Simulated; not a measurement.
One change: `NCC1CC1` becomes `BC1CC1`.

PBE0-D4/def2-TZVP geometries, multiplicity 1. Each molecule was computed in one conformer, which needn't be the lowest.

```json
{"property": "HOMO–LUMO gap (PBE/def2-TZVPP) / eV", "`NCC1CC1`": "5.71"}
{"property": "size of the dipole moment (PBE/def2-TZVPP) / D", "`NCC1CC1`": "1.30"}
{"property": "size of the dipole moment (B3LYP/def2-TZVPP) / D", "`NCC1CC1`": "1.35"}
{"property": "HOMO–LUMO gap (B3LYP/def2-TZVPP) / eV", "`NCC1CC1`": "7.41"}
{"property": "size of the dipole moment (ωB97M-V/def2-TZVPP) / D", "`NCC1CC1`": "1.37"}
{"property": "HOMO–LUMO gap (PBE0/def2-TZVPP) / eV", "`NCC1CC1`": "8.00"}
```

What does the change do to each property? (An estimate is asked.)

Computed: 
```csv
property,`BC1CC1`,shift
HOMO–LUMO gap (PBE/def2-TZVPP) / eV,5.01,-0.70
size of the dipole moment (PBE/def2-TZVPP) / D,1.41,0.11
size of the dipole moment (B3LYP/def2-TZVPP) / D,1.29,-0.06
HOMO–LUMO gap (B3LYP/def2-TZVPP) / eV,6.85,-0.56
size of the dipole moment (ωB97M-V/def2-TZVPP) / D,1.25,-0.12
HOMO–LUMO gap (PBE0/def2-TZVPP) / eV,7.29,-0.71
```

With PBE0 the HOMO falls by 1.59 eV and the LUMO falls by 2.30 eV, so the gap narrows by about 0.71 eV. PBE moves the HOMO by -1.77 eV and ωB97M-V by -1.49 eV. Dipoles are sizes alone; their direction can turn.

B3LYP here is the variant with VWN-RPA as its local correlation; programs differ in this.

Positive LUMOs are unbound, so they and the gaps depend on the basis.

Wall times of runs on species here (11 to 14 atoms): PBE0-D4/def2-TZVPP single point (2 runs), 3 to 3.2 s each on 2 to 4 threads; B97M-V/def2-TZVPP single point, 12 s on 2 threads; wB97M-V/def2-TZVPP single point (2 runs), 13 s each on 2 to 4 threads; PBE0-D4/def2-TZVP relaxation (2 runs), 23 to 25 s each on 2 to 4 threads; PBE0-D4/def2-TZVP vibrational analysis, 2.6 min on 2 threads. The processor was Arm Neoverse V1. The hosts were shared, and the program was a development build.
